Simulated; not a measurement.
Q: These are the eigenvalues of the occupied orbitals of an atom or ion with whole-number occupations (hartree). Calculated with a radial shooting solver on a logarithmic mesh with Libxc functionals: non-relativistic Kohn-Sham, LDA (Slater exchange, Perdew-Wang correlation), spin-unpolarised, spherical densities, point nucleus.

1s: -4034.369
2s: -904.9395
2p: -887.2680
3s: -378.1792
3p: -371.4156

Which element is it, and in what charge state? The configuration may be excited.

A: Z = 93, neptunium, charge +78: Np78+ in [Ne] 3s2 3p3. The list shows which subshells hold electrons but not how many an open one holds; the 1s level, -4034.4 hartree, gives Z - s = 89.8 by -(Z - s)^2/2, which with screening narrows Z to a few neighbours, and the depths of the outer levels then fix element, charge and occupations together.

The run behind this needed 0.04 s on one thread (processor not recorded).
